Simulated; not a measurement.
The numbers below are computed, except where a source is named.
Question: The mean radii <r> (bohr) of the occupied orbitals of an atom or ion are listed with their occupations. Code: a radial shooting solver on a logarithmic mesh with Libxc functionals. Model: scalar-relativistic Kohn-Sham, BLYP, spin-polarised, spherical densities, finite nucleus; Fermi nuclear charge, rms radius of each element as measured or else 0.836 A^(1/3) + 0.57 fm.

| orbital | occ. | <r> |
|---|---|---|
| 1s down | 1 | 0.01200 |
| 1s up | 1 | 0.01200 |
| 2s up | 1 | 0.05032 |
| 2s down | 1 | 0.05032 |
| 2p up | 3 | 0.04811 |
| 2p down | 3 | 0.04811 |
| 3s up | 1 | 0.1301 |
| 3s down | 1 | 0.1301 |
| 3p up | 3 | 0.1364 |
| 3p down | 3 | 0.1364 |
| 3d up | 5 | 0.1246 |
| 3d down | 5 | 0.1246 |
| 4s up | 1 | 0.2794 |
| 4s down | 1 | 0.2794 |
| 4p up | 3 | 0.3047 |
| 4p down | 3 | 0.3047 |
| 4d up | 5 | 0.3149 |
| 4d down | 5 | 0.3149 |
| 4f up | 7 | 0.3047 |
| 4f down | 7 | 0.3047 |
| 5s up | 1 | 0.5669 |
| 5s down | 1 | 0.5665 |
| 5p up | 3 | 0.6433 |
| 5p down | 3 | 0.6429 |
| 5d up | 5 | 0.7433 |
| 5d down | 5 | 0.7430 |
| 6s up | 1 | 1.251 |
| 6s down | 1 | 1.255 |
| 6p up | 3 | 1.608 |
| 6p down | 3 | 1.618 |
| 5f up | 7 | 1.119 |
| 5f down | 5 | 1.136 |
| 7s up | 1 | 3.830 |
| 7s down | 1 | 3.863 |

Name the element and its charge. Open shells, if any, are filled with parallel spins first.

Answer: Z = 100, fermium, charge 0: Fm in [Rn] 5f12 7s2. The 1s radius gives Z: for a bare nucleus <r> = (2 gamma + 1)/(2Z) with gamma = sqrt(1 - (Z/c)^2), 0.01184 bohr for Z = 100, and screening makes it slightly larger (0.01200 here). The occupations add up to 100, and the charge is Z minus that.

The run behind this took 3.8 s on one thread (processor not recorded).
